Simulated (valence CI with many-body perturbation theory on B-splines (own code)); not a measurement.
The numbers below are computed, except where a source is named.
# Energy levels of Cn96+

Level of theory: valence CI with perturbative core correlation (CI+MBPT): six valence electrons over a frozen Dirac-Fock core [Ne], radial functions for each j: 9 s, 9 p, 8 d, 6 f, 3 g, 1 h, with the one-electron correlation potential Σ1 (screened to all orders), the two-electron term Σ2, the three-electron term Σ3, Breit, model QED; selected single and double excitations, second order for the rest, scaled by the run's own slope (own B-spline code, finite nucleus).

No measured spectrum was set against this ion. As an estimate, large intervals hold to a few tenths of a per cent, small ones and those within an open d or f shell to about a per cent. Among the levels kept, up to 1700 cm⁻¹ of a level comes from second order outside the variational space, and about a tenth of that is noise between levels of different J, which matters for small intervals. The start configuration was taken from a lighter ion of the sequence.

Levels 1 to 45 of 48, with energies above the lowest level, (3s^2 3p1/2^2 3p3/2^2) J=2. "Leading %" is the weight of the configuration and term that name the level; weights of strongly mixed levels are sums over their largest components and can fall short, so below about 35 % the name and the second component can differ from the true leading terms, or belong to a minority configuration. In the jj column 3d3/2^4 stands for four electrons in 3d with j = 3/2.

```tsv
No.	Configuration	Term	J	E (× 10³ cm⁻¹)	Leading %	Leading jj	Second component	g
1	3s2 3p4	3P	2	0.00	67	3s^2 3p1/2^2 3p3/2^2 (100 %)	33 % 3s2 3p4 1D	1.302
2	3s2 3p4	1S	0	277.22	66	3s^2 3p1/2^2 3p3/2^2 (100 %)	34 % 3s2 3p4 3P	
3	3s2 3p3 3d	3D°	2	3276.6	33	3s^2 3p1/2^2 3p3/2 3d3/2 (100 %)	19 % 3s2 3p3 3d 3F°	1.028
4	3s2 3p3 3d	3F°	3	3394.6	27	3s^2 3p1/2^2 3p3/2 3d3/2 (100 %)	22 % 3s2 3p3 3d 3G°	1.040
5	3s2 3p3 3d	3D°	1	3405.8	37	3s^2 3p1/2^2 3p3/2 3d3/2 (100 %)	27 % 3s2 3p3 3d 3P°	1.045
6	3s2 3p3 3d	3P°	0	3413.9	66	3s^2 3p1/2^2 3p3/2 3d3/2 (100 %)	23 % 3s2 3p3 3d 5D°	
7	3s2 3p2 3d2	3F	2	6698.5	41	3s^2 3p1/2^2 3d3/2^2 (100 %)	20 % 3s2 3p2 3d2 5G	0.756
8	3s2 3p2 3d2	3P	0	7067.6	60	3s^2 3p1/2^2 3d3/2^2 (100 %)	24 % 3s2 3p2 3d2 5D	
9	3s2 3p3 3d	3F°	4	7657.4	52	3s^2 3p1/2^2 3p3/2 3d5/2 (100 %)	23 % 3s2 3p3 3d 5D°	1.220
10	3s2 3p3 3d	3D°	2	7794.0	34	3s^2 3p1/2^2 3p3/2 3d5/2 (100 %)	22 % 3s2 3p3 3d 1D°	1.188
11	3s2 3p3 3d	3D°	3	8020.5	48	3s^2 3p1/2^2 3p3/2 3d5/2 (100 %)	14 % 3s2 3p3 3d 3F°	1.201
12	3s2 3p3 3d	3D°	1	8190.8	30	3s^2 3p1/2^2 3p3/2 3d5/2 (100 %)	29 % 3s2 3p3 3d 1P°	1.060
13	3s2 3p2 3d2	3F	3	11167	34	3s^2 3p1/2^2 3d3/2 3d5/2 (100 %)	19 % 3s2 3p2 3d2 5G	1.051
14	3s2 3p2 3d2	3P	2	11314	23	3s^2 3p1/2^2 3d3/2 3d5/2 (100 %)	19 % 3s2 3p2 3d2 3F	1.139
15	3s2 3p2 3d2	1G	4	11354	27	3s^2 3p1/2^2 3d3/2 3d5/2 (100 %)	22 % 3s2 3p2 3d2 3H	1.022
16	3s2 3p2 3d2	3P	1	11407	38	3s^2 3p1/2^2 3d3/2 3d5/2 (100 %)	29 % 3s2 3p2 3d2 5D	1.475
17	3s2 3p2 3d2	3F	4	15744	35	3s^2 3p1/2^2 3d5/2^2 (100 %)	13 % 3s2 3p2 3d2 5D	1.165
18	3s2 3p2 3d2	3P	2	15889	23	3s^2 3p1/2^2 3d5/2^2 (100 %)	16 % 3s2 3p2 3d2 1D	1.174
19	3s2 3p2 3d2	3P	0	16243	62	3s^2 3p1/2^2 3d5/2^2 (100 %)	20 % 3s2 3p2 3d2 1S	
20	3s2 3p4	3P	1	23845	100	3s^2 3p1/2 3p3/2^3 (100 %)		1.472
21	3s2 3p4	1D	2	23949	67	3s^2 3p1/2 3p3/2^3 (100 %)	33 % 3s2 3p4 3P	1.127
22	3s 3p5	3P°	2	26698	80	3s 3p1/2^2 3p3/2^3 (80 %)	8 % 3s2 3p3 3d 3D°	1.406
23	3s2 3p3 3d	5D°	1	26850	32	3s^2 3p1/2 3p3/2^2 3d3/2 (72 %)	18 % 3s 3p5 1P°	1.142
24	3s2 3p3 3d	3F°	2	26959	40	3s^2 3p1/2 3p3/2^2 3d3/2 (96 %)	30 % 3s2 3p3 3d 5D°	1.030
25	3s2 3p3 3d	5D°	0	26982	55	3s^2 3p1/2 3p3/2^2 3d3/2 (100 %)	25 % 3s2 3p3 3d 3P°	
26	3s2 3p3 3d	3G°	3	27047	38	3s^2 3p1/2 3p3/2^2 3d3/2 (100 %)	25 % 3s2 3p3 3d 3F°	1.027
27	3s2 3p3 3d	3D°	1	27070	27	3s^2 3p1/2 3p3/2^2 3d3/2 (66 %)	21 % 3s 3p5 1P°	1.073
28	3s2 3p3 3d	3G°	4	27113	50	3s^2 3p1/2 3p3/2^2 3d3/2 (100 %)	39 % 3s2 3p3 3d 1G°	1.015
29	3s2 3p3 3d	3F°	2	27343	69	3s^2 3p1/2 3p3/2^2 3d3/2 (98 %)	18 % 3s2 3p3 3d 1D°	0.761
30	3s2 3p3 3d	3D°	3	27568	32	3s^2 3p1/2 3p3/2^2 3d3/2 (100 %)	28 % 3s2 3p3 3d 1F°	1.133
31	3s2 3p3 3d	3D°	2	27723	32	3s^2 3p1/2 3p3/2^2 3d3/2 (86 %)	23 % 3s2 3p3 3d 3P°	1.236
32	3s2 3p3 3d	3P°	1	27823	27	3s^2 3p1/2 3p3/2^2 3d3/2 (92 %)	21 % 3s2 3p3 3d 3D°	1.223
33	3s2 3p3 3d	3D°	1	28026	24	3s^2 3p1/2 3p3/2^2 3d3/2 (69 %)	20 % 3s 3p5 1P°	1.052
34	3s 3p4 3d	5D	2	29773	30	3s 3p1/2^2 3p3/2^2 3d3/2 (94 %)	23 % 3s 3p4 3d 3D	1.356
35	3s 3p4 3d	5P	1	29820	36	3s 3p1/2^2 3p3/2^2 3d3/2 (94 %)	19 % 3s 3p4 3d 5D	1.665
36	3s 3p4 3d	5D	3	29908	27	3s 3p1/2^2 3p3/2^2 3d3/2 (97 %)	15 % 3s 3p4 3d 3F	1.251
37	3s 3p4 3d	3F	4	29950	37	3s 3p1/2^2 3p3/2^2 3d3/2 (93 %)	22 % 3s 3p4 3d 5F	1.173
38	3s 3p4 3d	3D	1	30133	14	3s 3p1/2^2 3p3/2^2 3d3/2 (62 %)	11 % 3s 3p4 3d 5P	1.041
39	3s2 3p2 3d2	5G	2	30169	19	3s^2 3p1/2 3p3/2 3d3/2^2 (68 %)	10 % 3s2 3p2 3d2 5F	0.842
40	3s 3p4 3d	3D	1	30279	31	3s^2 3p1/2 3p3/2 3d3/2^2 (50 %)	26 % 3s2 3p2 3d2 5F	0.407
41	3s2 3p2 3d2	3G	3	30284	17	3s^2 3p1/2 3p3/2 3d3/2^2 (50 %)	15 % 3s 3p4 3d 3G	0.931
42	3s 3p4 3d	3P	0	30293	55	3s 3p1/2^2 3p3/2^2 3d3/2 (72 %)	12 % 3s2 3p2 3d2 3P	
43	3s 3p4 3d	3D	2	30402	28	3s 3p1/2^2 3p3/2^2 3d3/2 (82 %)	16 % 3s 3p4 3d 1D	1.098
44	3s2 3p2 3d2	3H	4	30504	36	3s^2 3p1/2 3p3/2 3d3/2^2 (93 %)	17 % 3s2 3p2 3d2 1G	0.965
45	3s2 3p2 3d2	5G	3	30513	22	3s^2 3p1/2 3p3/2 3d3/2^2 (70 %)	15 % 3s2 3p2 3d2 3F	0.947
```

The ionisation energy to 3s2 3p3 2P°_3/2 of the next ion comes out as 15919 eV. All 48 levels together are meant to be complete up to 31104 × 10³ cm⁻¹.

The run behind this took 5.1 min (wall time) on one thread of Intel Xeon at 2.3 GHz. The host was shared, so the time is rough.
